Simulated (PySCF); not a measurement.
```xyz
8

C     -1.1603    -0.3555     0.1332
Si    -0.4107     1.4501     0.6210
C      1.0676     1.0132    -0.3455
Si     0.6070    -0.6633    -0.2264
H     -1.7809    -0.2372    -0.7526
H     -1.6928    -0.9241     0.8928
H      1.9727     1.5542    -0.5728
H      1.3974    -1.8374     0.2504
```

Charge 0, multiplicity 1.

### Question
Give the Mulliken and meta-Löwdin atomic charges from B3LYP-D3(BJ)/def2-TZVP in PySCF.

### Answer

| atom | Mulliken (e) | meta-Löwdin (e) |
|---|---|---|
| C1 | -0.42 | -0.64 |
| Si2 | 0.14 | 0.31 |
| C3 | -0.33 | -0.66 |
| Si4 | 0.27 | 0.67 |
| H5 | 0.13 | 0.14 |
| H6 | 0.12 | 0.13 |
| H7 | 0.13 | 0.14 |
| H8 | -0.04 | -0.09 |
